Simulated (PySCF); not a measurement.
Gas-phase reaction: Si(CH3)4 + 2 C2F5 + 2 CH3 + 4 SiH3 → 5 (CH3)2SiF2

Energies from PySCF, thermal terms from the rigid-rotor harmonic-oscillator model, ideal gas at 1 bar. † marks an energy on the PBE0/def2-TZVP geometry and frequencies; other levels use their own. MP2 freezes the core. 6-31G* has spherical d functions here. Open shells (unrestricted): C2F5 (multiplicity 2), CH3 (multiplicity 2), SiH3 (multiplicity 2); the rest are closed-shell singlets. B3LYP is the form with VWN-RPA correlation. C2F5: computed as isolated molecules; such fragments, hydroxides, amides, oligomers or adducts are transient or little studied in the gas. MP2 isn't extrapolated to the basis-set limit.

```csv
level,"ΔH°(298 K), kJ"
B3LYP/6-31G*,[?]
BLYP/def2-TZVP†,[?]
HF/6-31G*,-3094
MP2/def2-SVP†,-3379
MP2/def2-TZVPP†,[?]
PBE/def2-SVP,-3154
PBE/def2-TZVP†,-3402
PBE0/def2-TZVP,-3465
LDA/def2-TZVP†,-3613
ωB97M-V/def2-TZVP†,-3630
ωB97X-V/def2-TZVP†,[?]
```

Complete the blanks.


- B3LYP/6-31G*, ΔH°(298 K), kJ: -3345
- BLYP/def2-TZVP†, ΔH°(298 K), kJ: -3402
- MP2/def2-TZVPP†, ΔH°(298 K), kJ: -3741
- ωB97X-V/def2-TZVP†, ΔH°(298 K), kJ: -3571
